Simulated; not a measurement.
U XLIV, 49 electrons, occupied as [Kr] 4d10 4f3.

Method: scalar-relativistic Kohn-Sham, SCAN, spin-polarised, spherical densities, finite nucleus; open shells are filled with parallel spins first (spin-orbit coupling, left out, can overturn this in heavy ions); meta-GGA in the generalised Kohn-Sham scheme; Fermi nuclear charge, rms radius 5.8571 fm; computed with a radial shooting solver on a logarithmic mesh with Libxc functionals.

Energy parts (hartree):
part                       energy
total                 -26828.4591
kinetic                31698.3589
electron-nucleus      -64502.7153
Hartree                 6373.3783
exchange-correlation    -397.4810

Orbitals (lengths in bohr, moments of r in powers of bohr; <r^-3> diverges for s and p1/2; r(max) is where P^2 peaks):
[
 {"orbital": "1s up", "occ.": "1", "eigenvalue (hartree)": "-4332.356", "<r>": "0.01366", "r(max)": "0.008128", "<r^-3>": "-", "<1/r>": "122.6"},
 {"orbital": "1s down", "occ.": "1", "eigenvalue (hartree)": "-4332.357", "<r>": "0.01366", "r(max)": "0.008128", "<r^-3>": "-", "<1/r>": "122.6"},
 {"orbital": "2s up", "occ.": "1", "eigenvalue (hartree)": "-866.4201", "<r>": "0.05730", "r(max)": "0.04828", "<r^-3>": "-", "<1/r>": "28.92"},
 {"orbital": "2s down", "occ.": "1", "eigenvalue (hartree)": "-866.4060", "<r>": "0.05730", "r(max)": "0.04828", "<r^-3>": "-", "<1/r>": "28.92"},
 {"orbital": "2p up", "occ.": "3", "eigenvalue (hartree)": "-731.5524", "<r>": "0.05339", "r(max)": "0.04126", "<r^-3>": "47530", "<1/r>": "24.16"},
 {"orbital": "2p down", "occ.": "3", "eigenvalue (hartree)": "-731.5401", "<r>": "0.05339", "r(max)": "0.04126", "<r^-3>": "47530", "<1/r>": "24.16"},
 {"orbital": "3s up", "occ.": "1", "eigenvalue (hartree)": "-269.1883", "<r>": "0.1471", "r(max)": "0.1363", "<r^-3>": "-", "<1/r>": "10.72"},
 {"orbital": "3s down", "occ.": "1", "eigenvalue (hartree)": "-268.9633", "<r>": "0.1470", "r(max)": "0.1363", "<r^-3>": "-", "<1/r>": "10.73"},
 {"orbital": "3p up", "occ.": "3", "eigenvalue (hartree)": "-231.4440", "<r>": "0.1510", "r(max)": "0.1390", "<r^-3>": "11690", "<1/r>": "9.386"},
 {"orbital": "3p down", "occ.": "3", "eigenvalue (hartree)": "-231.1932", "<r>": "0.1509", "r(max)": "0.1389", "<r^-3>": "11710", "<1/r>": "9.396"},
 {"orbital": "3d up", "occ.": "5", "eigenvalue (hartree)": "-198.8512", "<r>": "0.1373", "r(max)": "0.1138", "<r^-3>": "1295", "<1/r>": "8.692"},
 {"orbital": "3d down", "occ.": "5", "eigenvalue (hartree)": "-198.6472", "<r>": "0.1372", "r(max)": "0.1137", "<r^-3>": "1298", "<1/r>": "8.700"},
 {"orbital": "4s up", "occ.": "1", "eigenvalue (hartree)": "-112.8547", "<r>": "0.3051", "r(max)": "0.2964", "<r^-3>": "-", "<1/r>": "4.934"},
 {"orbital": "4s down", "occ.": "1", "eigenvalue (hartree)": "-112.5221", "<r>": "0.3055", "r(max)": "0.2965", "<r^-3>": "-", "<1/r>": "4.923"},
 {"orbital": "4p up", "occ.": "3", "eigenvalue (hartree)": "-99.58938", "<r>": "0.3224", "r(max)": "0.3131", "<r^-3>": "3562", "<1/r>": "4.422"},
 {"orbital": "4p down", "occ.": "3", "eigenvalue (hartree)": "-99.28272", "<r>": "0.3228", "r(max)": "0.3133", "<r^-3>": "3542", "<1/r>": "4.412"},
 {"orbital": "4d up", "occ.": "5", "eigenvalue (hartree)": "-86.74214", "<r>": "0.3246", "r(max)": "0.3107", "<r^-3>": "382.3", "<1/r>": "4.084"},
 {"orbital": "4d down", "occ.": "5", "eigenvalue (hartree)": "-86.42047", "<r>": "0.3251", "r(max)": "0.3110", "<r^-3>": "379.9", "<1/r>": "4.074"},
 {"orbital": "4f up", "occ.": "3", "eigenvalue (hartree)": "-74.42442", "<r>": "0.3024", "r(max)": "0.2588", "<r^-3>": "93.39", "<1/r>": "3.818"}
]

The highest occupied level is 4f up at -2025.2 eV. The electron density at the nucleus is 6.756e+06 e/bohr^3 (large components only). The density falls to 0.001 e/bohr^3 at r = 0.94 bohr. Summed over all electrons, <r^2> = 2.892 bohr^2, which gives a Langevin (diamagnetic) susceptibility term of -2.29 x 10^-6 cm^3/mol. The spin density at the nucleus is -72.1 e/bohr^3 (1s 0.0, 2s -22.8, 3s -199.5, 4s 150.1).

Empty levels of this run are not shown, since the potential may be unsettled where no density lies.

Time and hardware: the calculation behind this took 0.25 s of wall time on one thread (processor not recorded).
